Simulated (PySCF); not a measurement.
Intended: C$_{3}$H$_{7}$O (SMILES CC(C)[O-]), charge -1, singlet, geometry from GFN2-xTB (in this run its highest filled SCF level lies above zero, so its values depend strongly on the basis, on diffuse functions most of all), PBE0/6-31G, TDA (PySCF).

Here is a job for PySCF.
```python
from pyscf import gto, scf, dft, tdscf

mol = gto.Mole()
mol.atom = '''
    O     0.08899710    1.43088420   -0.08118659
    C     0.01343825    0.20025079    0.32899196
    H     0.01001676    0.09169714    1.48797866
    C    -1.29684950   -0.56613889   -0.11540926
    C     1.21578017   -0.72282944   -0.12266765
    H    -1.33010427   -0.62689202   -1.20297656
    H     1.23496983   -0.78685306   -1.21038645
    H    -2.16956349   -0.00875399    0.22242518
    H     2.15291093   -0.27830859    0.20993858
    H    -1.33652727   -1.57585545    0.30207714
    H     1.13210721   -1.72980240    0.29494585
'''
mol.basis = '6-31g'
mol.charge = -1
mol.verbose = 3
mol.build()

mf = dft.RKS(mol)
mf.xc = 'pbe0'
mf.kernel()
td = mf.TDDFT_TDA()
td.nstates = 5
td.kernel()
td.analyze()
```

The log (banner, timings and long lists left out):

```
converged SCF energy = -193.432104790258
Traceback (most recent call last):
  File "input.py", line 25, in <module>
  File "site-packages/pyscf/scf/hf.py", line 1813, in __getattr__
AttributeError: 'RKS' object has no attribute 'TDDFT_TDA'
```

**Question.** Find the mistake and give the fix.

**Answer.** The class name is misspelt. The run stops with an error: `AttributeError: 'RKS' object has no attribute 'TDDFT_TDA'`. Mend: TDA.
```diff
 mf.kernel()
-td = mf.TDDFT_TDA()
+td = mf.TDA()
 td.nstates = 5
```
The mended run converges to -193.43210 Eh.
